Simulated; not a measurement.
A set of 12 reactions (group exchange), with CCSD(T)/CBS values in kJ/mol:

```tsv
reaction	ΔE
`[F][SnH2][AsH2]` + `C=CCCO` → `C=C[CH2][SnH2][F]` + `OC[AsH2]`	77.3
`BO[SiH2][GeH3]` + `C#C` → `C#C[SiH2][GeH3]` + `BO`	40.1
`[OH][GaH2]` + `N=COCF` → `N=[CH][GaH][OH]` + `OCF`	-17.4
`CO[SiH](F)O[SiH3]` + SiH₄ → `F[SiH]([SiH3])O[SiH3]` + CH₃OH	136.8
`CC[CH](O)[AlH2]` + `[SiH3]SC[SiH2]Cl` → `[AlH2][SiH2]CS[SiH3]` + `CCC(O)Cl`	56.1
`FC([SiH3])[SeH]` + `C=C(O)CCl` → `C=C([SiH3])CCl` + `OC(F)[SeH]`	-19.5
`NC[SiH2]N` + `[SiH3]Cl` → `NC[SiH2]Cl` + `N[SiH3]`	-2.3
`O[SiH2]C[Si](O)(F)F` + CH₃NH₂ → `N[Si](O)(F)F` + `CC[SiH2]O`	-75.1
`NC(=O)[SiH](F)Cl` + `CO[SiH](O)Cl` → `O[Si@@H](Cl)O[Si@H](F)Cl` + `CC(N)=O`	-228.2
`CC(C)Br` + `B[SiH2]N=C` → `B[SiH](C)N=C` + `CCBr`	-32.1
`CBC=O` + `CC(C)(C)O` → `CB(O)C=O` + `CC(C)C`	-217.4
`FC([SiH3])[SeH]` + `C/C(O)=C/CCl` → `C/C(O)=C\[SeH]` + `FC([SiH3])CCl`	12.1
```

Gas-phase electronic energies from the program, PBE0-D4/def2-TZVP geometries. CBS: MP2 limit from def2 TZ/QZ plus the TZ coupled-cluster correction, frozen cores. This one scheme is used for every species. Double bonds are as drawn, so ΔE can hold a change between cis and trans. Functionals use def2-TZVPP. B3LYP here is the variant with VWN-RPA as its local correlation; programs differ in this. Elements past krypton have def2 core potentials. For As, Br, Ga, Ge, Se, Sn outer-core shells are correlated without core-valence functions, which leaves a few kJ/mol of doubt a bond. Scalar relativity is left out up to krypton. One conformer a species, not always the lowest. Close contacts that the SMILES don't draw, and that count in the energies: S···Al 2.52 Å in `[AlH2][SiH2]CS[SiH3]`.

Task: Give the mean, mean absolute and largest difference (level minus CCSD(T)/CBS, kJ/mol) for: PBE-D4, r2SCAN-D4, PBE0-D4, B3LYP-D4, ωB97X-V, ωB97M-V, r2SCAN, HF/def2-TZVPP, MP2/def2-TZVPP, CCSD(T)/def2-TZVPP, MP2/def2-QZVPP, SCS-MP2/def2-QZVPP, HF/CBS(def2), CCSD/CBS(def2). (Estimate.)

Result: Computed: 
```
             level  mean  mean absolute  largest
            PBE-D4  -0.7           10.7    -25.5
         r2SCAN-D4   0.9            5.0     17.4
           PBE0-D4  -0.9            7.2    -18.7
          B3LYP-D4   2.1            3.1      9.5
           ωB97X-V   2.0            3.6     14.0
           ωB97M-V   2.0            2.9     10.3
            r2SCAN   0.9            5.0     17.3
     HF/def2-TZVPP   4.3           10.1     25.3
    MP2/def2-TZVPP  -0.8            3.7      9.5
CCSD(T)/def2-TZVPP  -0.5            2.5     -5.8
    MP2/def2-QZVPP  -0.5            3.2      8.3
SCS-MP2/def2-QZVPP   0.8            3.2     10.4
      HF/CBS(def2)   4.6           10.9     27.2
    CCSD/CBS(def2)   0.5            1.8      6.9
```

The largest T1 diagnostic in the set is 0.016, for `CBC=O` (customary mark 0.02).

CCSD(T)/CBS is a level of theory with its own doubt, and the functionals carry their triple-zeta basis error, so these figures describe this set and don't rank the functionals.

Wall-clock times of runs on species here (4 to 15 atoms): PBE-D4/def2-TZVPP single point (47 runs), 0.4 to 15 s each on 2 to 4 threads, plus one NVIDIA H100 GPU for 4 of the runs; B3LYP-D4/def2-TZVPP single point (47 runs), 0.45 to 17 s each on 2 to 4 threads, plus one NVIDIA H100 GPU for 4 of the runs; B97M-V/def2-TZVPP single point (30 runs), 0.85 to 29 s each on 2 to 4 threads; MP2/def2-QZVPP single point (40 runs), 3.5 to 69 s each on 2 to 4 threads, plus one NVIDIA H100 GPU for 5 of the runs; PBE0-D4/def2-TZVP relaxation (47 runs), 2 s to 2.2 min each on 2 to 4 threads, plus one NVIDIA H100 GPU for 5 of the runs; PBE0-D4/def2-TZVP vibrational analysis (29 runs), 6 s to 5.5 min each on 2 to 4 threads. They ran on various AMD EPYC, Arm Neoverse and Intel Xeon processors (where recorded). Some hosts and some GPUs were shared with other jobs. The program was a development build.
